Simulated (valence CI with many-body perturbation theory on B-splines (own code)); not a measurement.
# Missing levels of Lr89+

Method: valence CI with perturbative core correlation (CI+MBPT): four valence electrons over a frozen Dirac-Fock core [Ne], radial functions for each j: 11 s, 11 p, 10 d, 8 f, 5 g, 2 h, with the one-electron correlation potential Σ1, the two-electron term Σ2, the three-electron term Σ3, Breit, model QED; selected CI, second order for the rest, scaled by the run's own slope (own B-spline code, finite nucleus).

No measured spectrum was set against this ion. As an estimate, large intervals hold to a few tenths of a per cent, small ones and those within an open d or f shell to about a per cent. Among the levels kept, up to 660 cm⁻¹ of a level comes from second order outside the variational space, and about a tenth of that is noise between levels of different J, which matters for small intervals.

| Level | E (Ry) |
| --- | --- |
| (3s^2 3p1/2^2) J=0 | 0.00 |
| (3s^2 3p1/2 3p3/2) J=1 | 137.14 |
| (3s^2 3p1/2 3p3/2) J=2 | ? |
| (3s 3p1/2^2 3p3/2) J=2 | 159.01 |
| (3s 3p1/2^2 3p3/2) J=1 | 161.37 |
| (3s^2 3p1/2 3d3/2) J=2 | 161.77 |
| (3s^2 3p1/2 3d3/2) J=1 | 167.86 |
| (3s 3p1/2^2 3d3/2) J=1 | 184.23 |
| (3s 3p1/2^2 3d3/2) J=2 | 185.13 |
| (3s^2 3p1/2 3d5/2) J=2 | ? |
| (3s^2 3p1/2 3d5/2) J=3 | 191.72 |
| (3s 3p1/2^2 3d5/2) J=3 | ? |
| (3s 3p1/2^2 3d5/2) J=2 | ? |
| (3s^2 3p3/2^2) J=2 | 276.21 |
| (3s^2 3p3/2^2) J=0 | ? |
| (3s 3p1/2 3p3/2^2) J=2 [a] | ? |
| (3s 3p1/2 3p3/2^2) J=3 | 296.99 |
| (3s 3p1/2 3p3/2^2) J=0 | 297.78 |
| (3s 3p1/2 3p3/2^2) J=2 [b] | 299.11 |
| (3s 3p1/2 3p3/2^2) J=1 [a] | 299.52 |

Levels are named by their leading jj configuration (3d3/2^4 stands for four electrons in 3d with j = 3/2), which in mixed levels can hold well under half, so a name can repeat and another be missing. Letters in brackets count levels of one name in rising energy.

Q: The levels stand in rising order. What does the calculation give for the missing energies?

A: (3s^2 3p1/2 3p3/2) J=2 138.05; (3s^2 3p1/2 3d5/2) J=2 191.42; (3s 3p1/2^2 3d5/2) J=3 213.36; (3s 3p1/2^2 3d5/2) J=2 215.05; (3s^2 3p3/2^2) J=0 278.48; (3s 3p1/2 3p3/2^2) J=2 [a] 294.74.

Run time: a run of the calculation behind this took 1.9 min on one thread of Arm Neoverse V2. The host was shared with other jobs, which can slow a run.
